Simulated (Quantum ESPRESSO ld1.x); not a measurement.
Values are calculated unless marked as measured or tabulated.
Cf I, 98 electrons, occupied as [Rn] 5f10 7s2. Level of theory: Dirac Kohn-Sham, revPBE, spin-unpolarised, spherical densities, point nucleus; open shells fill j = l - 1/2 first (ld1.x of Quantum ESPRESSO 7.5).

Normalised radial functions P(r) = r R(r) (large component), r in bohr:

```
   r/bohr * 6p3/2, o 5f5/2 (the largest magnitude, 0.992, reaches the edge; | marks zero, & curves that meet)
 0.003001                             &
 0.003549                             &
 0.004165                             &
 0.004888                             o*
 0.005736                             o*
 0.006731                             o*
 0.007899                             o*
  0.00927                             o *
  0.01088                             o *
  0.01287                             o  *
   0.0151                             o  *
  0.01772                             o   *
   0.0208                             o   *
   0.0244                             o   *
  0.02864                             o   *
  0.03361                             o   *
  0.03944                             |o  *
  0.04666                             |o*
  0.05475                             |*o
  0.06425                            *| o
   0.0754                         *   |  o
  0.08848                        *    |    o
   0.1038                       *     |      o
   0.1218                        *    |        o
    0.143                          *  |          o
   0.1691                             |*           o
   0.1985                             |    *        o
   0.2329                             |       *     o
   0.2734                             |       *  o
   0.3208                             |    * o
   0.3765                            *|o
   0.4418                     *o      |
   0.5184               o *           |
   0.6133        o        *           |
   0.7197    o                 *      |
   0.8445  o                          | *
   0.9911   o                         |          *
    1.163     o                       |                  *
    1.365         o                   |                      *
    1.602             o               |                       *
     1.88                 o           |                    *
    2.223                    o        |                *
    2.609                       o     |           *
    3.062                         o   |      *
    3.593                          o  |   *
    4.217                           o | *
    4.948                            o|*
    5.807                            o*
    6.814                             &
    8.061                             &
     9.46                             &
     11.1                             &
    13.03                             &
```

6p3/2: eigenvalue -21.129 eV, 4 radial nodes at r = 0.0576, 0.161, 0.365, 0.817 bohr, <r> = 1.74 bohr, 90 % of the charge inside 2.55 bohr. 5f5/2: eigenvalue -4.625 eV, 1 radial node at r = 0.382 bohr, <r> = 1.18 bohr, 90 % of the charge inside 1.93 bohr.

The run behind this took 0.82 s (wall time) on one thread (processor not recorded).
